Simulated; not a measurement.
`B[SiH](S)[SiH2]C` and `B[SiH](C)S` differ in one atom or group.

PBE0-D4/def2-TZVP geometries, multiplicity 1. Each molecule was computed in one conformer, which needn't be the lowest.

```json
{"property": "HOMO energy (PBE0/def2-TZVPP) / eV", "`B[SiH](S)[SiH2]C`": "-6.87"}
{"property": "HOMO–LUMO gap (ωB97M-V/def2-TZVPP) / eV", "`B[SiH](S)[SiH2]C`": "8.23"}
{"property": "HOMO energy (PBE/def2-TZVPP) / eV", "`B[SiH](S)[SiH2]C`": "-5.78"}
{"property": "size of the dipole moment (PBE/def2-TZVPP) / D", "`B[SiH](S)[SiH2]C`": "1.47"}
{"property": "HOMO energy (ωB97M-V/def2-TZVPP) / eV", "`B[SiH](S)[SiH2]C`": "-8.90"}
{"property": "HOMO energy (B3LYP/def2-TZVPP) / eV", "`B[SiH](S)[SiH2]C`": "-6.66"}
```

Problem. Give the same properties after the change, and the shifts. (Best estimate.)

Solution. The calculation gave: 
```
                                      property  `B[SiH](C)S`  shift
            HOMO energy (PBE0/def2-TZVPP) / eV         -7.23  -0.36
       HOMO–LUMO gap (ωB97M-V/def2-TZVPP) / eV          8.88   0.65
             HOMO energy (PBE/def2-TZVPP) / eV         -6.02  -0.24
size of the dipole moment (PBE/def2-TZVPP) / D          1.61   0.14
         HOMO energy (ωB97M-V/def2-TZVPP) / eV         -9.43  -0.53
           HOMO energy (B3LYP/def2-TZVPP) / eV         -6.98  -0.32
```

With PBE0 the HOMO falls by 0.36 eV and the LUMO rises by 0.07 eV, so the gap widens by about 0.43 eV. PBE moves the HOMO by -0.24 eV and ωB97M-V by -0.53 eV. Dipoles are sizes alone; their direction can turn.

B3LYP here is the variant with VWN-RPA as its local correlation; programs differ in this.

Wall times of runs on species here (11 to 14 atoms): PBE0-D4/def2-TZVPP single point (2 runs), 5.5 to 8.5 s each on 2 to 4 threads; B97M-V/def2-TZVPP single point, 23 s on 2 threads; wB97M-V/def2-TZVPP single point (2 runs), 22 to 31 s each on 2 to 4 threads; PBE0-D4/def2-TZVP relaxation (2 runs), 64 s to 1.8 min each on 2 to 4 threads; PBE0-D4/def2-TZVP vibrational analysis, 5.8 min on 2 threads. They ran on Arm Neoverse N1 or Arm Neoverse V1. The hosts were shared with other jobs. The program was a development build.
